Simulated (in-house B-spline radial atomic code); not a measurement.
Ionisation energies with and without relativity, with size and susceptibility from the Dirac run. Dirac energy differences include first-order Breit, QED and recoil terms. NIST's values go from ground level to ground level; the uncertainty of those that are theory runs from under 0.1 % in few-electron ions to several per cent in heavy many-electron ones. Computed with an all-electron radial atomic-structure program (B-spline basis): non-relativistic Hartree-Fock and Dirac-Hartree-Fock, averages of the configuration (point nuclei without relativity, finite nuclei with it).

```json
{"ion": "B3+", "configuration": "1s2", "configuration after": "1s1", "ionisation non-relativistic (eV)": "258.13", "ionisation Dirac Breit and QED (eV)": "258.15", "tabulated value (eV)": "259.3744", "tabulated kind": "tabulated theory", "radius at density 0.001 (bohr)": "1.214", "diamagnetic susceptibility (10⁻⁶ cm³/mol)": "-0.22459"}
{"ion": "F3+", "configuration": "[He] 2s2 2p2", "configuration after": "[He] 2s2 2p1", "ionisation non-relativistic (eV)": "85.18", "ionisation Dirac Breit and QED (eV)": "85.17", "tabulated value (eV)": "87.175", "tabulated kind": "semi-empirical", "radius at density 0.001 (bohr)": "2.236", "diamagnetic susceptibility (10⁻⁶ cm³/mol)": "-2.8289"}
{"ion": "Ar3+", "configuration": "[Ne] 3s2 3p3", "configuration after": "[Ne] 3s2 3p2", "ionisation non-relativistic (eV)": "56.53", "ionisation Dirac Breit and QED (eV)": "56.53", "tabulated value (eV)": "59.58", "tabulated kind": "semi-empirical", "radius at density 0.001 (bohr)": "2.979", "diamagnetic susceptibility (10⁻⁶ cm³/mol)": "-9.6308"}
{"ion": "Xe3+", "configuration": "[Kr] 4d10 5s2 5p3", "configuration after": "[Kr] 4d10 5s2 5p2", "ionisation non-relativistic (eV)": "41.17", "ionisation Dirac Breit and QED (eV)": "41.46", "tabulated value (eV)": "42.2", "tabulated kind": "measured", "radius at density 0.001 (bohr)": "3.665", "diamagnetic susceptibility (10⁻⁶ cm³/mol)": "-29.072"}
{"ion": "Am3+", "configuration": "[Rn] 5f6", "configuration after": "[Rn] 5f5", "ionisation non-relativistic (eV)": "41.73", "ionisation Dirac Breit and QED (eV)": "33.80", "tabulated value (eV)": "36.8", "tabulated kind": "semi-empirical", "radius at density 0.001 (bohr)": "3.479", "diamagnetic susceptibility (10⁻⁶ cm³/mol)": "-40.125"}
{"ion": "Cf3+", "configuration": "[Rn] 5f9", "configuration after": "[Rn] 5f8", "ionisation non-relativistic (eV)": "46.51", "ionisation Dirac Breit and QED (eV)": "37.42", "tabulated value (eV)": "37.7", "tabulated kind": "semi-empirical", "radius at density 0.001 (bohr)": "3.367", "diamagnetic susceptibility (10⁻⁶ cm³/mol)": "-38.792"}
```

Time and hardware: 24 timed runs behind this needed 0.01 to 2.3 s of wall time each (median 0.16 s), on one thread (processor not recorded).
